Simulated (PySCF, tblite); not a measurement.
Isomers of C7H9PS. Level: GFN2-xTB in tblite, geometry and Hessian alike; calculated harmonic values, unscaled, isolated species. Errors from tens to a few hundred cm⁻¹ against measured bands are possible. One conformer each.

Electronic energies: PBE0-D3(BJ)/def2-SVP at its own geometries (PySCF, gas phase).

```tsv
SMILES	electronic energy, lowest = 0 (kJ/mol)
C#CCP1(=S)CC=CC1	136.5
CC/C=P/c1ccsc1	83.1
CSc1ccc(C)cp1	0.0
CSc1ccc(C)pc1	6.0
```

Q: How do GFN2-xTB zero-point energies change the relative energies?

A: 
```
          SMILES  ZPE (kJ/mol)  of it from modes above 1550 cm⁻¹  electronic (kJ/mol)  with ZPE, lowest = 0 (kJ/mol)  lowest mode (cm⁻¹)  rings
   CSc1ccc(C)cp1         359.3                             172.6                  0.0                            0.0                  43      1
   CSc1ccc(C)pc1         359.4                             163.4                  6.0                            6.0                  33      1
  CC/C=P/c1ccsc1         359.8                             163.8                 83.1                           83.6                  46      1
C#CCP1(=S)CC=CC1         351.8                             186.4                136.5                          129.0                  9i      1
```

The zero-point energies span 8.0 kJ/mol, from `C#CCP1(=S)CC=CC1` to `CC/C=P/c1ccsc1`. Slightly imaginary modes are left out of the zero-point energy: `C#CCP1(=S)CC=CC1` 9.3i cm⁻¹. The order is unchanged.

Q: And how do the electronic energies of GFN2-xTB itself compare?

A: `CSc1ccc(C)cp1` 0.0; `CSc1ccc(C)pc1` 6.7; `CC/C=P/c1ccsc1` 69.2; `C#CCP1(=S)CC=CC1` 78.3 kJ/mol, lowest = 0. Against the energies above, taken from the same isomer `CSc1ccc(C)cp1`, the largest difference is 58.2 kJ/mol. The two levels were optimised apart and needn't hold the same conformer.

Wall time of the runs with 18 atoms in the input: PBE0-D3(BJ)/def2-SVP geometry optimisation in PySCF (4 runs), 64 s to 2.6 min each. They ran on one thread of various AMD EPYC, Arm Neoverse and Intel Xeon processors. The hosts were shared with other jobs, which can slow a run.
